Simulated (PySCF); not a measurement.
PySCF input file for pyrimidine-2-carbonitrile (C5H3N3), SMILES N#Cc1ncccn1, PBE/def2-TZVP. The structure is a stationary point at B3LYP-D3(BJ)/def2-SVP.

```python
import numpy as np
from pyscf import gto, scf, dft, lo
from pyscf.data import radii

mol = gto.M(
    atom='''
    N     0.00000000    0.00000000    3.14924933
    C     0.00000000    0.00000000    1.99059567
    C     0.00000000   -0.00000000    0.53907623
    N     0.00000000   -1.19600665   -0.05709571
    C     0.00000000   -1.18845750   -1.39025668
    C     0.00000000   -0.00000000   -2.12449063
    C     0.00000000    1.18845750   -1.39025668
    N     0.00000000    1.19600665   -0.05709571
    H     0.00000000   -2.16393030   -1.88889185
    H     0.00000000   -0.00000000   -3.21562911
    H     0.00000000    2.16393031   -1.88889185
    ''',
    basis='def2-TZVP',
    charge=0,
    spin=0,
    symmetry=True,
    max_memory=1600,
    verbose=4,
)
mf = dft.RKS(mol, xc='pbe').density_fit(auxbasis='def2-universal-jkfit')
mf.grids.level = 3
mf.conv_tol = 1e-10
mf.max_cycle = 100
mf.kernel()
mf.analyze()

dm = mf.make_rdm1()
dma, dmb = (dm[0], dm[1]) if dm.ndim == 3 else (dm / 2, dm / 2)
S, Zs, sl = mol.intor('int1e_ovlp'), mol.atom_charges(), mol.aoslice_by_atom()[:, 2:]
def atom_sum(d, blocks=sl):
    return np.array([d[p0:p1].sum() for p0, p1 in blocks])
pop = {'Mulliken': (atom_sum(np.diag(dma @ S)), atom_sum(np.diag(dmb @ S)))}
for name, c in (('lowdin', lo.orth_ao(mol, 'lowdin', pre_orth_ao=None)), ('meta_lowdin', lo.orth_ao(mol, 'meta_lowdin'))):
    c = S @ c
    pop[name] = (atom_sum(np.diag(c.T @ dma @ c)), atom_sum(np.diag(c.T @ dmb @ c)))
orbo = mf.mo_coeff[:, mf.mo_occ > 0]
c = S @ lo.vec_lowdin(lo.iao.iao(mol, orbo), S)
ref = lo.iao.reference_mol(mol).aoslice_by_atom()[:, 2:]
pop['IAO'] = (atom_sum(np.diag(c.T @ dma @ c), ref), atom_sum(np.diag(c.T @ dmb @ c), ref))
for name, (a, b) in pop.items():
    print(name, 'charges', (Zs - a - b).round(4), 'spin', (a - b).round(4))
PS, RS = (dma + dmb) @ S, (dma - dmb) @ S
mayer = np.array([[(PS[a:b, c:d] * PS[c:d, a:b].T + RS[a:b, c:d] * RS[c:d, a:b].T).sum() for c, d in sl] for a, b in sl])
c = S @ lo.orth_ao(mol, 'lowdin', pre_orth_ao=None)
wa, wb = c.T @ dma @ c, c.T @ dmb @ c
wiberg = np.array([[2 * (wa[a:b, e:f]**2 + wb[a:b, e:f]**2).sum() for e, f in sl] for a, b in sl])
for i in range(mol.natm):
    for j in range(i):
        if max(mayer[i, j], wiberg[i, j]) > 0.1:
            print(f'bond order {mol.atom_symbol(j)}{j + 1}-{mol.atom_symbol(i)}{i + 1}: Mayer {mayer[i, j]:.3f}, Wiberg (Lowdin) {wiberg[i, j]:.3f}')
# multipoles about the centre of nuclear charge
Zn = np.array([gto.charge(mol.atom_pure_symbol(i)) for i in range(mol.natm)])
O = Zn @ mol.atom_coords() / Zn.sum()
R = mol.atom_coords() - O
with mol.with_common_orig(O):
    r, rr = mol.intor('int1e_r'), mol.intor('int1e_rr').reshape(3, 3, mol.nao, mol.nao)
dip = (Zs @ R - np.einsum('xij,ij->x', r, dma + dmb)) * 2.541746473
q2 = np.einsum('a,ax,ay->xy', Zs, R, R) - np.einsum('xyij,ij->xy', rr, dma + dmb)
quad = (1.5 * q2 - 0.5 * np.trace(q2) * np.eye(3)) * 1.3450342
print('dipole / D', dip.round(4), 'traceless quadrupole (Buckingham) / D A', quad.round(4))
# charges fitted to the electrostatic potential on shells of 1.4 to 2.0 van der Waals radii
rv = radii.VDW[Zn]
leb = dft.LebedevGrid.MakeAngularGrid(50)[:, :3]
pts = np.vstack([p for s in (1.4, 1.6, 1.8, 2.0) for i in range(mol.natm) for p in [mol.atom_coord(i) + s * rv[i] * leb]
                 for p in [p[(np.linalg.norm(p[:, None] - mol.atom_coords(), axis=2) >= s * rv - 1e-6).all(1)]]])
A = 1 / np.linalg.norm(pts[:, None] - mol.atom_coords(), axis=2)
V = A @ Zs - np.hstack([np.einsum('gij,ij->g', mol.intor('int1e_grids', grids=p), dma + dmb) for p in np.array_split(pts, 40)])
n = mol.natm
esp = np.linalg.solve(np.block([[A.T @ A, np.ones((n, 1))], [np.ones((1, n)), np.zeros((1, 1))]]), np.r_[A.T @ V, mol.charge])[:n]
print('ESP charges', esp.round(4))
```

Log of the run:

```
PySCF version 2.14.0

[INPUT] verbose = 4
[INPUT] num. atoms = 11
[INPUT] num. electrons = 54
[INPUT] charge = 0
[INPUT] spin (= nelec alpha-beta = 2S) = 0
[INPUT] symmetry True subgroup None
[INPUT] Mole.unit = angstrom
[INPUT] Symbol           X                Y                Z      unit          X                Y                Z       unit  Magmom
[INPUT]  1 N      0.000000000000   0.000000000000   3.149249330000 AA    0.000000000000   0.000000000000   5.951218731670 Bohr   0.0
[INPUT]  2 C      0.000000000000   0.000000000000   1.990595670000 AA    0.000000000000   0.000000000000   3.761680641045 Bohr   0.0
[INPUT]  3 C      0.000000000000   0.000000000000   0.539076230000 AA    0.000000000000   0.000000000000   1.018706434963 Bohr   0.0
[INPUT]  4 N      0.000000000000  -1.196006650000  -0.057095710000 AA    0.000000000000  -2.260125011659  -0.107895254788 Bohr   0.0
[INPUT]  5 C      0.000000000000  -1.188457500000  -1.390256680000 AA    0.000000000000  -2.245859185685  -2.627204368047 Bohr   0.0
[INPUT]  6 C      0.000000000000   0.000000000000  -2.124490630000 AA    0.000000000000   0.000000000000  -4.014705444905 Bohr   0.0
[INPUT]  7 C      0.000000000000   1.188457500000  -1.390256680000 AA    0.000000000000   2.245859185685  -2.627204368047 Bohr   0.0
[INPUT]  8 N      0.000000000000   1.196006650000  -0.057095710000 AA    0.000000000000   2.260125011659  -0.107895254788 Bohr   0.0
[INPUT]  9 H      0.000000000000  -2.163930300000  -1.888891850000 AA    0.000000000000  -4.089235619648  -3.569488275423 Bohr   0.0
[INPUT] 10 H      0.000000000000   0.000000000000  -3.215629110000 AA    0.000000000000   0.000000000000  -6.076658336079 Bohr   0.0
[INPUT] 11 H      0.000000000000   2.163930310000  -1.888891850000 AA    0.000000000000   4.089235638545  -3.569488275423 Bohr   0.0

nuclear repulsion = 306.678220896381
point group symmetry = C2v
symmetry origin: [0.00000000e+00 3.49949271e-10 6.99898386e-10]
symmetry axis x: [1. 0. 0.]
symmetry axis y: [0.00000000e+00 1.00000000e+00 1.62277731e-10]
symmetry axis z: [ 0.00000000e+00 -1.62277731e-10  1.00000000e+00]
num. orbitals of irrep A1 = 107
num. orbitals of irrep A2 = 33
num. orbitals of irrep B1 = 50
num. orbitals of irrep B2 = 76
number of shells = 100
number of NR pGTOs = 392
number of NR cGTOs = 266
basis = def2-TZVP
ecp = {}


[settings echo left out]
init E= -357.410303364635
HOMO (B2) = -0.291185513846258  LUMO (B1) = -0.138258437032289  gap/eV = 4.16136
cycle= 1 E= -356.197637157028  delta_E= 1.21  |g|= 0.552  |ddm|= 3.07
HOMO (B2) = -0.201357264926017  LUMO (B1) = -0.0964571853970815  gap/eV = 2.85448
cycle= 2 E= -355.837688705024  delta_E= 0.36  |g|= 1.38  |ddm|= 2.62
HOMO (B2) = -0.215079358884239  LUMO (B1) = -0.101955938520907  gap/eV = 3.07825
cycle= 3 E= -356.239189182675  delta_E= -0.402  |g|= 0.351  |ddm|= 2.07
HOMO (B2) = -0.247304980342513  LUMO (B1) = -0.119636773807094  gap/eV = 3.47403
cycle= 4 E= -356.263797528216  delta_E= -0.0246  |g|= 0.133  |ddm|= 0.363
HOMO (B2) = -0.242478380377619  LUMO (B1) = -0.121680954848292  gap/eV = 3.28707
cycle= 5 E= -356.267345988795  delta_E= -0.00355  |g|= 0.0376  |ddm|= 0.155
HOMO (B2) = -0.242640600808713  LUMO (B1) = -0.1192235579286  gap/eV = 3.35835
cycle= 6 E= -356.267660595302  delta_E= -0.000315  |g|= 0.00892  |ddm|= 0.044
HOMO (B2) = -0.242177367647926  LUMO (B1) = -0.11917544401784  gap/eV = 3.34705
cycle= 7 E= -356.267672157578  delta_E= -1.16e-05  |g|= 0.00533  |ddm|= 0.011
HOMO (B2) = -0.242343611871398  LUMO (B1) = -0.11933983341561  gap/eV = 3.34710
cycle= 8 E= -356.267680256106  delta_E= -8.1e-06  |g|= 0.000887  |ddm|= 0.00622
HOMO (B2) = -0.242324593981699  LUMO (B1) = -0.119307610911979  gap/eV = 3.34746
cycle= 9 E= -356.267680442863  delta_E= -1.87e-07  |g|= 0.00036  |ddm|= 0.00124
HOMO (B2) = -0.242321943734275  LUMO (B1) = -0.119316391663579  gap/eV = 3.34715
cycle= 10 E= -356.267680472162  delta_E= -2.93e-08  |g|= 4.76e-05  |ddm|= 0.000225
HOMO (B2) = -0.242322777572788  LUMO (B1) = -0.119314443294877  gap/eV = 3.34723
cycle= 11 E= -356.267680472671  delta_E= -5.09e-10  |g|= 1.38e-05  |ddm|= 5.83e-05
HOMO (B2) = -0.242322069969951  LUMO (B1) = -0.119314049952055  gap/eV = 3.34722
cycle= 12 E= -356.267680472715  delta_E= -4.46e-11  |g|= 3.27e-06  |ddm|= 2.17e-05
HOMO (B2) = -0.24232287940103  LUMO (B1) = -0.119314554690812  gap/eV = 3.34723
Extra cycle  E= -356.267680472711  delta_E= 4.32e-12  |g|= 5.28e-06  |ddm|= 8.53e-06
converged SCF energy = -356.267680472711
**** SCF Summaries ****
Total Energy =                        -356.267680472710992
Nuclear Repulsion Energy =             306.678220896381333
One-electron Energy =                -1088.352833939974516
Two-electron Energy =                  425.406932570882248
Two-electron Coulomb Energy =          473.880963102382850
DFT Exchange-Correlation Energy =      -48.474030531500581
HOMO-LUMO gap [eV] =                     3.347227007363240
Wave-function symmetry = A1
occupancy for each irrep:     A1   A2   B1   B2
[...]
pop of  3 N 4pz           0.00036
pop of  3 N 3dxy          0.00187
pop of  3 N 3dyz          0.00212
pop of  3 N 3dz^2         0.00317
pop of  3 N 3dxz          0.00090
pop of  3 N 3dx2-y2       0.00396
pop of  3 N 4dxy          0.00007
pop of  3 N 4dyz          0.00016
pop of  3 N 4dz^2         0.00027
pop of  3 N 4dxz          0.00007
pop of  3 N 4dx2-y2       0.00033
pop of  3 N 4f-3          0.00016
pop of  3 N 4f-2          0.00006
pop of  3 N 4f-1          0.00019
pop of  3 N 4f+0          0.00080
pop of  3 N 4f+1          0.00010
pop of  3 N 4f+2          0.00026
pop of  3 N 4f+3          0.00005
pop of  4 C 1s            1.99985
pop of  4 C 2s            0.98149
pop of  4 C 3s            0.00517
pop of  4 C 4s            0.00089
pop of  4 C 5s            0.00014
pop of  4 C 2px           0.90957
pop of  4 C 2py           1.09352
pop of  4 C 2pz           0.94857
pop of  4 C 3px           0.00062
pop of  4 C 3py           0.00609
pop of  4 C 3pz           0.01020
pop of  4 C 4px           0.00008
pop of  4 C 4py           0.00070
pop of  4 C 4pz           0.00108
pop of  4 C 3dxy          0.00067
pop of  4 C 3dyz          0.00299
pop of  4 C 3dz^2         0.00166
pop of  4 C 3dxz          0.00143
pop of  4 C 3dx2-y2       0.00191
pop of  4 C 4dxy          0.00005
pop of  4 C 4dyz          0.00052
pop of  4 C 4dz^2         0.00046
pop of  4 C 4dxz          0.00004
pop of  4 C 4dx2-y2       0.00023
pop of  4 C 4f-3          0.00054
pop of  4 C 4f-2          0.00001
pop of  4 C 4f-1          0.00021
pop of  4 C 4f+0          0.00088
pop of  4 C 4f+1          0.00018
pop of  4 C 4f+2          0.00068
pop of  4 C 4f+3          0.00017
pop of  5 C 1s            1.99985
pop of  5 C 2s            0.99793
pop of  5 C 3s            0.00402
pop of  5 C 4s            0.00046
pop of  5 C 5s            0.00007
pop of  5 C 2px           0.97835
pop of  5 C 2py           1.03611
pop of  5 C 2pz           1.10821
pop of  5 C 3px           0.00132
pop of  5 C 3py           0.00605
pop of  5 C 3pz           0.00386
pop of  5 C 4px           0.00005
pop of  5 C 4py           0.00079
pop of  5 C 4pz           0.00104
pop of  5 C 3dxy          0.00015
pop of  5 C 3dyz          0.00188
pop of  5 C 3dz^2         0.00126
pop of  5 C 3dxz          0.00054
pop of  5 C 3dx2-y2       0.00155
pop of  5 C 4dxy          0.00010
pop of  5 C 4dyz          0.00026
pop of  5 C 4dz^2         0.00059
pop of  5 C 4dxz          0.00008
pop of  5 C 4dx2-y2       0.00032
pop of  5 C 4f-3          0.00044
pop of  5 C 4f-2          0.00000
pop of  5 C 4f-1          0.00008
pop of  5 C 4f+0          0.00098
pop of  5 C 4f+1          0.00013
pop of  5 C 4f+2          0.00082
pop of  5 C 4f+3          0.00024
pop of  6 C 1s            1.99985
pop of  6 C 2s            0.98149
pop of  6 C 3s            0.00517
pop of  6 C 4s            0.00089
pop of  6 C 5s            0.00014
pop of  6 C 2px           0.90957
pop of  6 C 2py           1.09352
pop of  6 C 2pz           0.94857
pop of  6 C 3px           0.00062
pop of  6 C 3py           0.00609
pop of  6 C 3pz           0.01020
pop of  6 C 4px           0.00008
pop of  6 C 4py           0.00070
pop of  6 C 4pz           0.00108
pop of  6 C 3dxy          0.00067
pop of  6 C 3dyz          0.00299
pop of  6 C 3dz^2         0.00166
pop of  6 C 3dxz          0.00143
pop of  6 C 3dx2-y2       0.00191
pop of  6 C 4dxy          0.00005
pop of  6 C 4dyz          0.00052
pop of  6 C 4dz^2         0.00046
pop of  6 C 4dxz          0.00004
pop of  6 C 4dx2-y2       0.00023
pop of  6 C 4f-3          0.00054
pop of  6 C 4f-2          0.00001
pop of  6 C 4f-1          0.00021
pop of  6 C 4f+0          0.00088
pop of  6 C 4f+1          0.00018
pop of  6 C 4f+2          0.00068
pop of  6 C 4f+3          0.00017
pop of  7 N 1s            1.99989
pop of  7 N 2s            1.39367
pop of  7 N 3s            0.00980
pop of  7 N 4s            0.00043
pop of  7 N 5s            0.00004
pop of  7 N 2px           1.10540
pop of  7 N 2py           1.45282
pop of  7 N 2pz           1.23353
pop of  7 N 3px           0.00119
pop of  7 N 3py           0.00755
pop of  7 N 3pz           0.00616
pop of  7 N 4px           0.00006
pop of  7 N 4py           0.00058
pop of  7 N 4pz           0.00036
pop of  7 N 3dxy          0.00187
pop of  7 N 3dyz          0.00212
pop of  7 N 3dz^2         0.00317
pop of  7 N 3dxz          0.00090
pop of  7 N 3dx2-y2       0.00396
pop of  7 N 4dxy          0.00007
pop of  7 N 4dyz          0.00016
pop of  7 N 4dz^2         0.00027
pop of  7 N 4dxz          0.00007
pop of  7 N 4dx2-y2       0.00033
pop of  7 N 4f-3          0.00016
pop of  7 N 4f-2          0.00006
pop of  7 N 4f-1          0.00019
pop of  7 N 4f+0          0.00080
pop of  7 N 4f+1          0.00010
pop of  7 N 4f+2          0.00026
pop of  7 N 4f+3          0.00005
pop of  8 H 1s            0.85101
pop of  8 H 2s            0.00611
pop of  8 H 3s            0.00327
pop of  8 H 2px           0.00009
pop of  8 H 2py           0.00078
pop of  8 H 2pz           0.00022
pop of  9 H 1s            0.84967
pop of  9 H 2s            0.00553
pop of  9 H 3s            0.00303
pop of  9 H 2px           0.00017
pop of  9 H 2py           0.00009
pop of  9 H 2pz           0.00070
pop of  10 H 1s           0.85101
pop of  10 H 2s           0.00611
pop of  10 H 3s           0.00327
pop of  10 H 2px          0.00009
pop of  10 H 2py          0.00078
pop of  10 H 2pz          0.00022
 [note: PySCF takes these on meta-Lowdin orbitals]
 ** Mulliken atomic charges  **
charge of    0N =     -0.16970
charge of    1C =      0.10260
charge of    2C =      0.18993
charge of    3N =     -0.22602
charge of    4C =      0.02943
charge of    5C =     -0.14753
charge of    6C =      0.02943
charge of    7N =     -0.22602
charge of    8H =      0.13853
charge of    9H =      0.14082
charge of   10H =      0.13853
Dipole moment(X, Y, Z, Debye):  0.00000,  0.00000, -6.16665
Mulliken charges [ 0.0844 -0.2524  0.2419 -0.1574 -0.0472 -0.0663 -0.0472 -0.1574  0.134
  0.1334  0.134 ] spin [0. 0. 0. 0. 0. 0. 0. 0. 0. 0. 0.]
lowdin charges [ 0.1036 -0.1374 -0.3067  0.1893 -0.1753 -0.136  -0.1753  0.1893  0.1475
  0.1534  0.1475] spin [0. 0. 0. 0. 0. 0. 0. 0. 0. 0. 0.]
meta_lowdin charges [-0.1697  0.1026  0.1899 -0.226   0.0294 -0.1475  0.0294 -0.226   0.1385
  0.1408  0.1385] spin [0. 0. 0. 0. 0. 0. 0. 0. 0. 0. 0.]
IAO charges [-0.1955  0.1416  0.2113 -0.2584  0.0175 -0.1874  0.0175 -0.2584  0.1696
  0.1727  0.1696] spin [0. 0. 0. 0. 0. 0. 0. 0. 0. 0. 0.]
bond order N1-C2: Mayer 3.090, Wiberg (Lowdin) 3.284
bond order N1-C3: Mayer 0.020, Wiberg (Lowdin) 0.231
bond order C2-C3: Mayer 1.011, Wiberg (Lowdin) 1.223
bond order C2-N4: Mayer 0.001, Wiberg (Lowdin) 0.192
bond order C3-N4: Mayer 1.451, Wiberg (Lowdin) 1.695
bond order C3-C5: Mayer 0.028, Wiberg (Lowdin) 0.307
bond order N4-C5: Mayer 1.512, Wiberg (Lowdin) 1.778
bond order C3-C6: Mayer 0.082, Wiberg (Lowdin) 0.127
bond order N4-C6: Mayer 0.016, Wiberg (Lowdin) 0.202
bond order C5-C6: Mayer 1.401, Wiberg (Lowdin) 1.586
bond order C3-C7: Mayer 0.028, Wiberg (Lowdin) 0.307
bond order N4-C7: Mayer 0.077, Wiberg (Lowdin) 0.101
bond order C5-C7: Mayer 0.068, Wiberg (Lowdin) 0.272
bond order C6-C7: Mayer 1.401, Wiberg (Lowdin) 1.586
bond order C2-N8: Mayer 0.001, Wiberg (Lowdin) 0.192
bond order C3-N8: Mayer 1.451, Wiberg (Lowdin) 1.695
bond order N4-N8: Mayer -0.001, Wiberg (Lowdin) 0.148
bond order C5-N8: Mayer 0.077, Wiberg (Lowdin) 0.101
bond order C6-N8: Mayer 0.016, Wiberg (Lowdin) 0.202
bond order C7-N8: Mayer 1.512, Wiberg (Lowdin) 1.778
bond order C5-H9: Mayer 0.965, Wiberg (Lowdin) 0.843
bond order C6-H10: Mayer 0.931, Wiberg (Lowdin) 0.828
bond order C7-H11: Mayer 0.965, Wiberg (Lowdin) 0.843
dipole / D [ 0.      0.     -6.1666] traceless quadrupole (Buckingham) / D A [[ 2.1423  0.      0.    ]
 [ 0.      1.9387 -0.    ]
 [ 0.     -0.     -4.081 ]]
ESP charges [-0.3368  0.0984  0.9602 -0.7411  0.5644 -0.7097  0.5644 -0.7411  0.0509
  0.2393  0.0509]
```

The run converged.

Cost: around 40 core-seconds (rough).
